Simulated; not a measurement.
`Cl[Si]1(Cl)CC1` at its PBE0-D4/def2-TZVP geometry, where that method's forces vanish. Charge 0, multiplicity 1.

| atom | x (Å) | y (Å) | z (Å) |
| --- | --- | --- | --- |
| Cl1 | -1.245 | 1.341 | 2.022 |
| Si2 | -0.517 | -0.144 | 0.843 |
| Cl3 | -0.984 | -1.963 | 1.616 |
| C4 | -0.350 | 0.089 | -0.947 |
| C5 | 1.003 | 0.093 | -0.117 |
| H6 | -0.480 | -0.751 | -1.622 |
| H7 | -0.620 | 1.036 | -1.403 |
| H8 | 1.527 | 1.043 | -0.086 |
| H9 | 1.667 | -0.745 | -0.305 |

For each bond, give half the difference of the two atoms' forces along it (eV/Å; positive pushes the atoms apart) under PBE-D4, r2SCAN-D4, B3LYP-D4, ωB97M-V in def2-TZVPP. (Estimate.)

The program gave:
```json
{"bond": "Cl1–Si2", "length (Å)": "2.031", "PBE-D4": "0.12", "r2SCAN-D4": "0.05", "B3LYP-D4": "0.15", "ωB97M-V": "0.06"}
{"bond": "Si2–Cl3", "length (Å)": "2.031", "PBE-D4": "0.12", "r2SCAN-D4": "0.05", "B3LYP-D4": "0.15", "ωB97M-V": "0.06"}
{"bond": "Si2–C4", "length (Å)": "1.813", "PBE-D4": "0.14", "r2SCAN-D4": "0.04", "B3LYP-D4": "0.06", "ωB97M-V": "-0.03"}
{"bond": "Si2–C5", "length (Å)": "1.813", "PBE-D4": "0.14", "r2SCAN-D4": "0.04", "B3LYP-D4": "0.06", "ωB97M-V": "-0.03"}
{"bond": "C4–C5", "length (Å)": "1.587", "PBE-D4": "0.12", "r2SCAN-D4": "0.21", "B3LYP-D4": "0.30", "ωB97M-V": "0.22"}
{"bond": "C4–H6", "length (Å)": "1.086", "PBE-D4": "0.06", "r2SCAN-D4": "-0.05", "B3LYP-D4": "-0.12", "ωB97M-V": "-0.09"}
{"bond": "C4–H7", "length (Å)": "1.086", "PBE-D4": "0.06", "r2SCAN-D4": "-0.06", "B3LYP-D4": "-0.12", "ωB97M-V": "-0.09"}
{"bond": "C5–H8", "length (Å)": "1.086", "PBE-D4": "0.06", "r2SCAN-D4": "-0.05", "B3LYP-D4": "-0.12", "ωB97M-V": "-0.09"}
{"bond": "C5–H9", "length (Å)": "1.086", "PBE-D4": "0.06", "r2SCAN-D4": "-0.06", "B3LYP-D4": "-0.12", "ωB97M-V": "-0.09"}
```

B3LYP here is the variant with VWN-RPA as its local correlation; programs differ in this.

Wall times of runs on this molecule (9 atoms): PBE-D4/def2-TZVPP single point, 3 s; PBE0-D4/def2-TZVPP single point, 3.9 s; r2SCAN-D4/def2-TZVPP single point, 6.5 s; B97M-V/def2-TZVPP single point, 11 s; PBE0-D4/def2-TZVP relaxation, 29 s; PBE0-D4/def2-TZVP vibrational analysis, 2.7 min. They ran on 4 threads of Arm Neoverse V1. The hosts were shared with other jobs. The program was a development build.
